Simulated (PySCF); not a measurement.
# Configurations of ThP

Unrestricted PBE0; basis Th ANO-RCC-VDZP, P ANO-RCC-VDZP; spin-free X2C with a Gaussian nucleus; PySCF 2.14. The search starts from ions with several 5f fillings and holds each by maximum overlap.

The lowest solution has 2Ms+1 = 2, about 0.2 5f electrons, near 2.40 Å.

Solutions at the starting distance of 2.443 Å, counted from the lowest; the search is not exhaustive:

```tsv
2Ms+1	5f population	E (eV)	⟨S²⟩	⟨Lz²⟩	μ (D)
2	0.16	0.00	0.76	0.0	-6.27
2	0.19	0.66	0.88	4.0	-6.63
2	0.18	0.82	0.76	1.1	-4.02
4	0.17	0.91	3.76	5.0	-5.17
4	0.17	0.92	3.76	5.0	-5.14
4	0.21	1.06	3.77	4.0	-5.01
2	0.99	3.92	1.04	0.0	-6.41
4	0.98	4.02	3.76	1.2	-5.66
2	1.15	4.18	0.81	9.0	-7.10
2	1.12	4.26	1.12	4.0	-6.47
4	1.16	4.53	3.76	10.1	-5.49
4	1.13	4.55	3.77	5.1	-5.61
```

Partly filled real f orbitals mix terms, so no term symbols are given. A positive dipole means Th(−)P(+).

These are scalar-relativistic numbers at best; spin–orbit coupling would shift them, the dissociation energy most. Counting both spins, an empty level lies below a filled one in some of these solutions, because spin and occupation are held. With d or f electrons several states lie close, and the lowest PBE0 determinant need not be the measured ground state.

The PySCF run behind this (2 atoms in its input) took 5.2 min (wall time) on 2 threads of Arm Neoverse V2. The host was shared, so the time is rough.
